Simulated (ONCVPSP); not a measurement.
**Logarithmic derivatives: Ca (Z = 20), ONCV**

ONCVPSP 4.0.1 input, shortened (lines: element, Z, core and valence counts, functional; n l f; lmax; l rc ep ncon nbas qcut; lloc lpopt rc5 dvloc0; l nproj debl; icmod fcfact rcfact), PBEsol, scalar-relativistic:

```
  Ca 20.00    3    3  -116133      upf
    1    0    2.00
    2    0    2.00
    2    1    6.00
    3    0    2.00
    3    1    6.00
    4    0    2.00
    2
    0    1.75    0.00    4    8    5.70
    1    1.60    0.00    4    7    8.80
    2    1.60    0.39    4    9    6.00
    4    5    1.00    6.00
    0    2    1.60
    1    2    3.00
    2    2    3.80
    2    0.40    1.05
```

In the d channel the program set the typed energies aside and used 0.050, 3.850 Ha.

The phase is arctan(r·R′/R) of the radial function R(r), unwrapped; energies in Ha, scanned from -3 to 5 Ha. A pole is an energy at which the radial function vanishes at the test radius. The pseudo phase is shifted by a multiple of π to meet the all-electron one at the reference energy, and phase errors are pseudo minus all-electron; the curves can meet again beyond the range given. Levels narrower than the energy grid can be missing from the lists of poles.

```csv
channel,radius (bohr),reference energy (Ha),"poles, all-electron","poles, pseudo",unbroken range about the reference energy with phases within 0.05 rad,phase error 1 Ha above the reference energy (rad)
s,1.77,-0.14,-1.22,-1.22,the whole range,-0.001
p,1.62,-1.03,-0.03,-0.03,the whole range,-0.000
d,1.62,0.05,1.11,1.11,the whole range,+0.001
```

Phases in the p channel:

| E (Ha) | all-electron | pseudo |
| --- | --- | --- |
| -2.98 | 1.048 | 1.048 |
| -2.54 | 0.885 | 0.885 |
| -2.10 | 0.529 | 0.529 |
| -1.66 | -0.269 | -0.269 |
| -1.22 | -1.010 | -1.010 |
| -0.78 | -1.334 | -1.334 |
| -0.34 | -1.494 | -1.495 |
| 0.10 | -1.597 | -1.597 |
| 0.54 | -1.678 | -1.678 |
| 0.98 | -1.755 | -1.755 |
| 1.42 | -1.844 | -1.844 |
| 1.86 | -1.965 | -1.965 |
| 2.30 | -2.163 | -2.163 |
| 2.74 | -2.551 | -2.551 |
| 3.18 | -3.255 | -3.256 |
| 3.62 | -3.882 | -3.883 |
| 4.06 | -4.198 | -4.199 |
| 4.50 | -4.360 | -4.361 |
| 4.94 | -4.456 | -4.457 |

Run time: the ONCVPSP run behind this took 3.8 s (wall time) on one thread (processor not recorded).
